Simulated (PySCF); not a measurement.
Al(Me)(OH)2(SH2) (CH7AlO2S), SMILES S.[OH][Al]([OH])[CH3] (of its parts, which are bonded in the computed structure), neutral, multiplicity 1.

Geometry: r2SCAN-D4/def2-SVP. The structure was generated by enumeration; whether it is a known compound was not checked. Other conformers were not sampled.

All values below come from ωB97X/def2-TZVP (PySCF).

The total energy is -833.57257 hartree. The highest occupied level is -10.07 eV, the lowest empty level is 2.12 eV and the orbital gap is 12.19 eV. The dipole moment is 1.58 D, the quadrupole, principal values (traceless, Buckingham form, about the centre of nuclear charge) is -5.36, 1.56, 3.79 D·Å and the mean static polarisability is 63.4 bohr³ (9.39 Å³). The polarisability, principal values comes out as 58.6, 61.9, 69.7 bohr³.
